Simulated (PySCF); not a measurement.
Species: C₃H₁₁AlO₂S₂.
Geometry (PBE0-D3(BJ)/def2-SVP, Å), atoms numbered from 1 in this order:
```
atom  x, y, z in Å
C1    -1.4016    1.5135   -0.9802
S2    -1.1320   -0.2754   -0.9832
Al3   -2.8948   -1.0593    0.5937
C4     0.2265   -0.4494    0.1862
S5     1.7815    0.1425   -0.5381
C6     2.9997   -0.3512    0.6634
O7     1.7247    1.6029   -0.5523
O8     2.0142   -0.6091   -1.7615
H9    -1.6183    1.8587    0.0402
H10   -2.2741    1.6821   -1.6253
H11   -0.5137    2.0127   -1.3862
H12   -2.5217    0.0025    1.7450
H13   -4.1982   -0.7936   -0.2909
H14   -2.3263   -2.5461    0.7829
H15    0.0214    0.1018    1.1168
H16    0.3246   -1.5263    0.3887
H17    3.9512    0.0215    0.2590
H18    3.0208   -1.4458    0.7337
H19    2.7854    0.1251    1.6282
```

Theory: delta-SCF UKS SCAN, pcX-2 on the ionised atom, pcseg-1 elsewhere, spin-free X2C (PySCF). The ground state was rerun for each ionised atom, in the same mixed basis as its hole state.

```csv
ionised atom,basis functions,E(ground) (Eh),binding energy (eV)
C1,210,-1312.51576,291.884
C4,210,-1312.51738,292.457
C6,210,-1312.51639,292.170
O7,210,-1312.54519,537.966
O8,210,-1312.54553,537.949
Al3,221,-1312.54724,1565.717
S2,221,-1312.65368,2478.632
S5,221,-1312.69990,2483.065
```

Question: Fill in the total energy of each core-ionised state.

Answer: With binding energy = E(ionised) − E(ground) and 27.2114 eV a hartree:

| atom | binding energy (Eh) | E(ionised) (Eh) |
| --- | --- | --- |
| C1 | 10.7265 | -1301.7892 |
| C4 | 10.7476 | -1301.7698 |
| C6 | 10.7371 | -1301.7793 |
| O7 | 19.7699 | -1292.7753 |
| O8 | 19.7693 | -1292.7763 |
| Al3 | 57.5390 | -1255.0082 |
| S2 | 91.0880 | -1221.5656 |
| S5 | 91.2509 | -1221.4490 |

Question: How much do the ground-state energies differ, and what would follow from using one of them for all holes?

Answer: They run from -1312.6999 Eh (core basis on S5) to -1312.5158 Eh (on C1), 0.1841 Eh or 5.01 eV apart, though the state is the same; only basis and grid differ. Pairing the ion of C1 with the ground state of S5 would put its binding energy 5.01 eV too high.

Lowest listed C 1s: C1, bonded to S and 3 H. Highest, 0.58 eV above it: C4, bonded to 2 S and 2 H.

Only 1s holes are shown. Geometry: PBE0-D3(BJ)/def2-SVP, one conformer, isolated molecule.

The run took 3.9 min on an Arm Neoverse V1 with one thread (shared host), and the process peaked at 0.87 GiB of memory.
